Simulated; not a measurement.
Species: Ts. Configuration: [Rn] 5f14 6d10 7s2 7p5 (a chosen configuration; the ground configuration is not known).

Calculated with a radial shooting solver on a logarithmic mesh with Libxc functionals: scalar-relativistic Kohn-Sham, XLYP, spin-polarised, spherical densities, finite nucleus; open shells are filled with parallel spins first (spin-orbit coupling, left out, can overturn this in heavy ions); Fermi nuclear charge, rms radius 6.13 fm (estimated from 0.836 A^(1/3) + 0.57 fm).

Energy parts (hartree):
part                        energy
total                  -52892.7007
kinetic                 73105.8195
electron-nucleus      -143716.4458
Hartree                 18465.3355
exchange-correlation     -747.4098

Orbitals (lengths in bohr, moments of r in powers of bohr):
orbital  occ.  eigenvalue (hartree)   <1/r>      <r^2>
1s up       1             -7985.737   211.7  0.0001192
1s down     1             -7985.736   211.7  0.0001192
2s up       1             -1664.011   49.91   0.001723
2s down     1             -1664.011   49.91   0.001723
2p up       3             -1206.322   33.38   0.001900
2p down     3             -1206.321   33.38   0.001900
3s up       1             -451.2515   17.51    0.01134
3s down     1             -451.2512   17.51    0.01134
3p up       3             -329.9505   13.09    0.01422
3p down     3             -329.9503   13.09    0.01422
3d up       5             -263.2162   11.66    0.01228
3d down     5             -263.2160   11.66    0.01228
4s up       1             -132.2369   7.610    0.05058
4s down     1             -132.2366   7.610    0.05058
4p up       3             -93.07970   5.985    0.06628
4p down     3             -93.07937   5.985    0.06628
4d up       5             -67.75270   5.322    0.07172
4d down     5             -67.75236   5.322    0.07172
4f up       7             -45.14585   4.944    0.06408
4f down     7             -45.14552   4.944    0.06408
5s up       1             -36.19674   3.623     0.1918
5s down     1             -36.19612   3.623     0.1918
5p up       3             -23.00454   2.891     0.2641
5p down     3             -23.00398   2.891     0.2641
5d up       5             -13.60994   2.477     0.3346
5d down     5             -13.60926   2.477     0.3346
6s up       1              -7.56812   1.695     0.7504
6s down     1              -7.56658   1.695     0.7504
5f up       7              -5.14082   2.067     0.4508
5f down     7              -5.13990   2.067     0.4507
6p up       3              -3.78153   1.298      1.171
6p down     3              -3.78013   1.298      1.170
6d up       5              -1.14034  0.9605      2.072
6d down     5              -1.13640  0.9624      2.061
7s up       1              -0.90321  0.6922      3.922
7s down     1              -0.89146  0.6951      3.898
7p up       3              -0.22901  0.4416      9.353
7p down     2              -0.21302  0.4388      9.573

The highest occupied level is 7p down at -5.797 eV. The spin density at the nucleus is -54.89 e/bohr^3 (1s -2.45, 2s 1.20, 3s 0.79, 4s 0.23, 5s 0.60, 6s -0.06, 7s -55.19). Spin moment in Bohr magnetons: 1.

Timing: the calculation behind this took 0.51 s of wall time on one thread (processor not recorded).
